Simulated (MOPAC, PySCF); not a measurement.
C3H8Si, SMILES `[SiH2]1C[C@H]1C`, neutral singlet in the gas phase. 

Cartesian coordinates (Å):
SMILES: C[C@@H]1C[SiH2]1
```xyz
12

C      1.3516    -0.7187    -0.0512
C      0.1313    -0.2556    -0.8053
C     -0.3292     1.2017    -0.5996
Si    -1.5313    -0.0724    -0.0058
H      2.2645    -0.2807    -0.4696
H      1.4524    -1.8058    -0.0832
H      1.3033    -0.4255     1.0013
H      0.1149    -0.5670    -1.8477
H     -0.5496     1.7791    -1.4915
H      0.2292     1.7680     0.1406
H     -1.6495    -0.3092     1.4493
H     -2.7656    -0.3301    -0.7782
```
Charge 0, spin multiplicity 1.

All levels are single points at this geometry (PBE0-D3(BJ)/def2-TZVP); Pople sets use spherical d functions. Orbital energies aren't observables, and empty levels follow the basis.

PM6 in MOPAC gives gap (eV) = 8.59.

Question: Estimate the gap (eV) from each of these levels: PBE0-D3(BJ)/def2-TZVP in PySCF; B3LYP/3-21G in PySCF; B3LYP/6-311+G** in PySCF; M06-2X/6-31G* in PySCF; PBE/6-31G* in PySCF; SVWN5/6-31G* in PySCF; HF/3-21G in PySCF; PM3 in MOPAC.

Answer: 
```csv
level,gap (eV)
PBE0-D3(BJ)/def2-TZVP in PySCF,7.01
B3LYP/3-21G in PySCF,7.37
B3LYP/6-311+G** in PySCF,6.35
M06-2X/6-31G* in PySCF,9.13
PBE/6-31G* in PySCF,5.38
SVWN5/6-31G* in PySCF,5.32
HF/3-21G in PySCF,13.46
PM3 in MOPAC,9.37
```
